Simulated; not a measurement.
Au LXXVIII, 2 electrons, occupied as 1s1 2p1 (not the ground configuration). All-electron calculation, scalar-relativistic Kohn-Sham, LDA (Slater exchange, Perdew-Wang correlation), spin-polarised, spherical densities, point nucleus; open shells are filled with parallel spins first (spin-orbit coupling, left out, can overturn this in heavy ions). Program: a radial shooting solver on a logarithmic mesh with Libxc functionals.

Radial electron density D(r) = 4 pi r^2 rho(r):

r (bohr)  D(r) (e/bohr)
0.001106          5.216
0.001329          6.802
0.001598          8.806
0.001921          11.31
0.002327          14.51
0.002797          18.20
0.003362          22.50
0.004042          27.32
0.004858          32.48
0.005839          37.64
0.007019          42.32
0.008437          45.93
0.01014           47.80
0.01219           47.43
0.01465           44.62
0.01761           39.73
0.02134           33.40
0.02565           27.50
0.03083           22.89
0.03706           19.96
0.04455           18.11
0.05355           16.16
0.06437           13.22
0.07737           9.319
0.093             5.385
0.1118            2.432
0.1344           0.8146
0.1615           0.1905
0.1942          0.02891

D(r) has 1 maximum, at r = 0.0108 bohr.

Time and hardware: the run behind this took 0.03 s (wall time) on one thread (processor not recorded).
